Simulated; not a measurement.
Isolated molecules relaxed with PBE0-D4/def2-TZVP; ΔE leaves out vibrations. CBS: MP2 limit from def2 TZ/QZ plus the TZ coupled-cluster correction, frozen cores. Functionals use def2-TZVPP. B3LYP here is the variant with VWN-RPA as its local correlation; programs differ in this. Elements past krypton have def2 core potentials. For Sn outer-core shells are correlated without core-valence functions, which leaves a few kJ/mol of doubt a bond. One conformer a species, not always the lowest.

`C[O][SnH]([CH3])[OH]` + `[CH3][Al]([OH])[AlH2]` → `[CH3][SnH]([OH])[AlH2]` + `C[O][Al]([CH3])[OH]`  (redistribution)

| level | ΔE (kcal/mol) | difference from CCSD(T)/CBS |
| --- | --- | --- |
| PBE-D4 | -33.0 | 1.6 |
| r2SCAN-D4 | -35.9 | -1.3 |
| PBE0-D4 | -34.5 | 0.1 |
| B3LYP-D4 | -36.3 | -1.7 |
| ωB97X-V | -34.1 | 0.5 |
| B2PLYP | -36.3 | -1.7 |
| r2SCAN | -35.9 | -1.3 |
| PBE0 | -34.4 | 0.2 |
| HF/def2-TZVPP | -36.5 | -1.9 |
| MP2/def2-TZVPP | -36.9 | -2.3 |
| SCS-MP2/def2-TZVPP | -36.0 | -1.4 |
| CCSD/def2-TZVPP | -35.4 | -0.8 |
| CCSD(T)/def2-TZVPP | -34.7 | -0.1 |
| SCS-MP2/def2-QZVPP | -35.9 | -1.3 |
| HF/CBS(def2) | -36.3 | -1.7 |
| CCSD/CBS(def2) | -35.3 | -0.7 |
| CCSD(T)/CBS | -34.6 | 0 |

Largest T1 diagnostic among the species: 0.013.

From PBE to PBE0 (25 % exact exchange), in def2-TZVPP and without D4, ΔE moves by −1.5 kcal/mol.

CCSD(T)/CBS has its own doubt, a few kJ/mol and more with outer-core shells, so smaller differences from it don't rank the levels.

Wall-clock times of runs on species here (10 to 13 atoms): PBE-D4/def2-TZVPP single point (4 runs), 2 to 39 s each on 2 to 4 threads, plus one NVIDIA H100 GPU for one of the runs; PBE0-D4/def2-TZVP relaxation (4 runs), 68 s to 3.6 min each on 2 to 4 threads, plus one NVIDIA H100 GPU for one of the runs. They ran on various AMD EPYC and Arm Neoverse processors. The hosts and some GPUs were shared with other jobs. The program was a development build.
